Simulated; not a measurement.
The gradient vanishes at this geometry of dimethyl telluride (point group C2v).

```xyz
9

C      1.5417     0.0691     0.1071
Te     0.0543     0.6601    -1.2929
C     -1.5422    -0.0748    -0.0958
H      1.5085    -1.0097     0.2458
H      2.5106     0.3536    -0.3010
H      1.3811     0.5820     1.0532
H     -1.4275    -1.1466     0.0527
H     -2.4716     0.1211    -0.6289
H     -1.5549     0.4451     0.8599
```
Charge 0, spin multiplicity 1.

Q: A frequency calculation with frozen-core MP2/def2-TZVP with def2 ECPs, restricted follows. What does it show?

A: Minimum. Modes (cm⁻¹): 127, 131, 170, 558, 566, 807 (the lowest ones).
